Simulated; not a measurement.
Effect of the nuclear size on neutral protactinium, [Rn] 5f2 6d1 7s2. All-electron calculation, Dirac Kohn-Sham, relativistic LDA (MacDonald-Vosko exchange, VWN5 correlation), spin-unpolarised, spherical densities, finite nucleus; open shells fill j = l - 1/2 first; Fermi nuclear charge, rms radius 5.6995 fm. Program: a radial shooting solver on a logarithmic mesh with Libxc functionals. The rms radius is varied about that value; shifts are against it.

\begin{tabular}{lrrrrrrrrr}
rms radius (fm) & total energy shift (eV) & density at nucleus (e/bohr^3) & 1s1/2 shift (meV) & 2s1/2 shift (meV) & 6s1/2 shift (meV) & 6p1/2 shift (meV) & 7s1/2 shift (meV) & 5f5/2 shift (meV) & 7p1/2 (empty) shift (meV) \\ \hline
4.8845 & -85.2 & 6.122e+06 & -32900 & -5480 & -15.5 & 1.01 & -1.15 & 2.78 & 0.525 \\
5.1751 & -55.5 & 5.93e+06 & -21400 & -3570 & -10.1 & 0.656 & -0.748 & 1.81 & 0.342 \\
5.6995 & 0 & 5.623e+06 & 0.000 & 0.000 & 0.000 & 0.000 & 0.000 & 0.000 & 0.000 \\
6.0073 & 33.7 & 5.462e+06 & 13000 & 2160 & 6.13 & -0.397 & 0.454 & -1.10 & -0.207 \\
6.9534 & 142 & 5.038e+06 & 54900 & 9130 & 25.9 & -1.67 & 1.91 & -4.64 & -0.874 \\
\end{tabular}

Slopes of the eigenvalues against <r^2> in GHz/fm^2, as finite differences over the two radii next to the reference (eigenvalue slopes, not the field-shift constants of lines): 1s1/2 895000, 2s1/2 149000, 6s1/2 422, 6p1/2 -27.4, 7s1/2 31.2, 5f5/2 -75.7, 7p1/2 (empty) -14.3.

Timing: 5 timed runs behind this took 0.29 s of wall time each, on one thread (processor not recorded).
